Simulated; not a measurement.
Results of a calculation; reference values are marked as such.
How relativity changes the ionisation of the thorium ion Th+ ([Rn] 6d1 7s2) to Th2+ ([Rn] 5f1 6d1). Spin-unpolarised spherical Kohn-Sham, PBE, point nucleus unless stated (finite: rms radius 5.7848 fm), a radial shooting solver on a logarithmic mesh with Libxc functionals. A level marked "c x" has the speed of light scaled by that factor and shares open shells by 2j + 1; other Dirac levels either fill j = l - 1/2 first or share by 2j + 1.

level,E(Th+) (hartree),E(Th2+) (hartree),IE (eV),HOMO,<r> HOMO (bohr)
non-rel.,-24363.2844,-24363.1741,3.003,7s,4.118
scalar-rel.,-26447.3855,-26446.9444,12.003,6d,2.849
"scalar-rel., finite nucleus",-26433.2362,-26432.7963,11.972,6d,2.849
"Dirac, 2j+1 shares",-26536.2951,-26535.8474,12.185,6d5/2,2.907
"Dirac, low j first",-26536.3090,-26535.8730,11.864,6d3/2,2.798
"Dirac, 2j+1 shares, finite nucleus",-26521.8894,-26521.4428,12.153,6d5/2,2.906
"Dirac, c x 0.85",-27791.2366,-27790.6315,16.467,6d5/2,3.039
"Dirac, c x 1.25",-25622.7032,-25622.3853,8.649,7s1/2,3.881
"Dirac, c x 10",-24380.3860,-24380.2726,3.087,7s1/2,4.114

NIST Atomic Spectra Database: 12.1 eV (measured). The relativistic part of the total energy of Th+ is -2159 hartree (Dirac, 2j+1 shares, finite nucleus), 8.9 % of the non-relativistic value. Spin polarisation and multiplet splitting of open shells are left out at every level.

Beside tabulated values, note that relativity, absent from the non-relativistic runs, is large for the heavy elements, and spin-unpolarised runs miss the spin-polarisation part of the exchange energy of open shells, and scalar-relativistic runs lack spin-orbit coupling.

Cost: 18 timed runs behind this took 0.19 to 0.31 s of wall time each (median 0.28 s), on one thread (processor not recorded).
